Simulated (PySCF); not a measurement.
# Shifts of the heteroatoms

Structure with atom numbers: `[F:1][CH2:2][CH2:3][Br:4]`; H(Xn) means a hydrogen on atom n.

Equivalent nuclei averaged, a single conformation, gas phase, non-relativistic Hamiltonian. Coordinates at the PBE0-D3(BJ)/def2-SVP level; B3LYP/pcJ-1 (pcSseg-1 on Br) coupling constants; shieldings: GIAO PBE0/pcSseg-1; PySCF 2.14.0 with density-fitted response routines.

Q: What are the ¹⁹F shifts?

A: 
| atoms | environment | σ (ppm) | δ (ppm) |
| --- | --- | --- | --- |
| F1 | fluorine on an sp3 carbon | 411.3 | -211.7 |

Shieldings were converted by a linear fit to measured shifts: ¹⁹F (scatter 6.9 ppm rms, 7.7 ppm with the 5 outliers that the fit left out vs CFCl3, solution or neat liquid, with a term for F on sp3 carbon). Occasional misses reach two or three times the rms, and more in compound classes unlike the fitted ones. Couplings are scaled by factors fitted to measured values: ²J(H,H) × 0.91 (rms 0.6 Hz), ³J(H,H) × 0.91 (rms 0.4 Hz, 0.5 with 2 outliers), ¹J(C,F) × 0.77 (rms 7.3 Hz), ²J(C,F) × 1.09 (rms 1.9 Hz, 5.0 with 1 outliers); all others are unscaled and can be 10–30 % off.

Couplings (the largest are listed; each averaged over equivalent pairs): ¹J(F1,C2) = -190.0 Hz, ²J(F1,H(C2)) = 53.9 Hz, ²J(F1,C3) = 22.7 Hz, ³J(F1,H(C3)) = 26.6 Hz.

On a 600 MHz spectrometer ¹⁹F resonates near 564.6 MHz, so 1 ppm is 564.6 Hz.

Relativistic effects, spin–orbit coupling among them, are left out; they matter for Br and for the light atoms bonded to it.

Run times: of two timed runs behind this (inputs of 8 atoms), the shorter took 9.8 s of wall time and the longer 22 s, on one thread of Arm Neoverse V1. Among them: PBE0/pcSseg-1 NMR shielding, 9.8 s. The hosts were shared with other jobs.
